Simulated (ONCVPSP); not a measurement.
Which change was made? (Ra, ONCV)

ONCVPSP 4.0.1 input, shortened (lines: element, Z, core and valence counts, functional; n l f; lmax; l rc ep ncon nbas qcut; lloc lpopt rc5 dvloc0; l nproj debl; icmod fcfact rcfact), PBE, scalar-relativistic:

```
  Ra 88.00   13    3        4      upf
    1    0    2.00
    2    0    2.00
    2    1    6.00
    3    0    2.00
    3    1    6.00
    3    2   10.00
    4    0    2.00
    4    1    6.00
    4    2   10.00
    4    3   14.00
    5    0    2.00
    5    1    6.00
    5    2   10.00
    6    0    2.00
    6    1    6.00
    7    0    1.00
    2
    0    2.40    0.00    4    8    4.80
    1    2.45    0.00    3    7    3.30
    2    2.35    0.05    4    7    4.00
    2    5    2.35    0.00
    0    2    0.70
    1    2    1.10
    2    0    3.80
    0    0.00    0.00
```

Cutoffs, loose and tight: the cutoffs (Ha) at which the residual kinetic energy of the hardest occupied pseudo-wave falls to 1 and 0.1 mHa per electron. They do not see the model core or the augmentation charge, which bear on the density cutoff. Test errors are all-electron minus pseudo excitation energies from the reference, over the configurations 6s2 6p6 7s2; 6s2 6p6 7s0; 6s2 6p6 7s1.5; 6s2 6p6 6d1 7s0; variants that change the core or the reference have their own tests.

The base gives: outcome: generated; cutoff, loose: 8.5 Ha; cutoff, tight: 25 Ha; bound ghosts: none; GHOST(+) flags above zero: s; largest test error (meV): +7.1.

Problem. After one change the result is: outcome: generated; cutoff, loose: 8.5 Ha; cutoff, tight: 25 Ha; bound ghosts: none; GHOST(+) flags above zero: s; largest test error (meV): +14. Which change was it?
A. d: rc 2.64
B. d: rc 2
C. d: rc 1.66

Solution. B. The others give: d: rc 2.64 → outcome: failed: test_data: rc < rc(lloc) for l = 0. Not allowed. | d: rc 1.66 → outcome: generated; cutoff, loose: 8.5 Ha; cutoff, tight: 25 Ha; bound ghosts: s, p; GHOST(+) flags above zero: none; largest test error (meV): +33.
